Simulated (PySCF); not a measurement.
C$_{2}$H$_{6}$AlNO$_{2}$ (SMILES CC#N.[OH][AlH][OH]), singlet, at a GFN2-xTB geometry (such geometries of metal compounds can be far from the true shape), atoms displaced at random by about 0.03 Å a coordinate; HF/STO-3G, gradient (PySCF).

PySCF was given this input:
```python
from pyscf import gto, scf

mol = gto.Mole()
mol.atom = '''
    Al   -0.13639756    0.30365609   -1.15176505
    H    -1.24850471   -0.69025019   -1.31261171
    O     1.27585227   -0.11613117   -1.78073466
    H     2.10477506   -0.37927115   -2.18566831
    O    -0.73079281    1.85966185   -0.96295192
    H    -1.02004574    2.72210410   -0.92057014
    C    -0.41185406   -1.62007185    2.82473996
    C    -0.02165099   -0.75113037    1.67125589
    N     0.22032041   -0.10912066    0.82761548
    H    -0.85454523   -1.01933106    3.63032168
    H     0.50956184   -2.16080075    3.14084909
    H    -1.10621570   -2.39261425    2.44643255
'''
mol.basis = 'sto-3g'
mol.verbose = 3
mol.build()

mf = scf.RHF(mol)
mf.conv_tol = 1e-11
mf.kernel()
g = mf.nuc_grad_method()
grad = g.kernel()
```

It wrote (shortened):

```
converged SCF energy = -518.713001330893
--------------- RHF gradients ---------------
         x                y                z
0 Al     0.0313745303    -0.0443133487     0.0052638476
1 H    -0.0110248312    -0.0062584631    -0.0013500714
2 O     0.0040445259    -0.0077188710    -0.0046835582
3 H     0.0054256858    -0.0043776822    -0.0012137902
4 O    -0.0483191987     0.1283809189     0.0067260665
5 H     0.0174239607    -0.0708327937     0.0014775903
6 C    -0.0186225691     0.0214198521     0.0096208415
7 C     0.0631218214     0.1465501488    -0.2102897551
8 N    -0.0545183740    -0.1421794197     0.1994178609
9 H    -0.0045419548     0.0067639695     0.0058727838
10 H     0.0181212297    -0.0137210492    -0.0034879215
11 H    -0.0024848261    -0.0137132617    -0.0073538941
----------------------------------------------
```
